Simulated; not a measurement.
```yaml
crystal:
  periodic: [false, false, false]
  atoms:
    - {symbol: Cu, position_ang: [0.402008, -0.942848, 0.986376]}
    - {symbol: C, position_ang: [0.428364, -0.964396, 2.774394]}
    - {symbol: O, position_ang: [0.432640, -0.949481, 3.916438]}
    - {symbol: S, position_ang: [0.385118, -0.954108, -1.139854]}
    - {symbol: C, position_ang: [-0.305802, 0.699008, -1.551747]}
    - {symbol: H, position_ang: [-1.326150, 0.825126, -1.161177]}
    - {symbol: H, position_ang: [0.330158, 1.513830, -1.176022]}
    - {symbol: H, position_ang: [0.330158, 1.513830, -1.176022]}
basis:
  gaussian: {orbitals: def2-TZVP}
magnetization: {spin_polarized: true, initial_magnetization: 2}
hamiltonian: {xc: {name: revPBE}, dispersion: d3bj, pseudopotentials: {relativity: scalar}}
scf: {omitted_lower_state_checks: [starts]}
output: {forces: true}
```

```sh
$ dft run in.yaml --threads 4 --pin off --events-out ev --progress --plain --max-ram 3916MiB
```

Question: Predict how the program answers.

Answer: The program refused the input. One atom was put on top of another.
```
Error: two nuclei lie on one point
```

Run time: the run behind this (8 atoms in its input) lasted 0.05 s of wall time on 4 threads of AMD EPYC 9R45. The host was shared with other jobs. The program was a development build.
